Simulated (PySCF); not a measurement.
**How methods differ on the ionisation energy of Db⁷¹⁺**

Db⁷¹⁺ [Ar] 3d10 4s2 4p4 [4p1/2^2 4p3/2^2, M_J = 2] → Db⁷²⁺ [Ar] 3d10 4s2 4p3 [4p1/2^2 4p3/2^1, M_J = 3/2], as a difference of total energies. Calculation: PySCF 2.14, in an even-tempered Gaussian basis (15 s from 15 bohr⁻², ratio 2.8; 14 p from 19 bohr⁻², ratio 2.8; 9 d from 34 bohr⁻², ratio 2.8; 4 f from 80 bohr⁻², ratio 3); the two-component X2C-1e Hamiltonian. Correlated levels: [Ne] frozen; the 74 highest virtual spinors dropped. "Screened" scales the spin-orbit matrix elements by Boettger's factors to mimic the two-electron term; Breit and QED terms are absent.

```tsv
method	ionisation energy (eV)
GHF (screened spin-orbit)	5435.9
GMP2 (screened spin-orbit)	5436.9
```

Breit and QED terms and the two-electron picture change are absent.

The labels give the starting determinants; with spin-orbit coupling the two ends relaxed to ⟨J²⟩ = 6.00, ⟨L²⟩ = 3.60, ⟨S²⟩ = 1.64 and ⟨J²⟩ = 3.75, ⟨L²⟩ = 2.88, ⟨S²⟩ = 1.68.

For comparison: 5450 ± 60 eV (theoretical estimate listed by NIST; NIST Atomic Spectra Database, ionization energies).
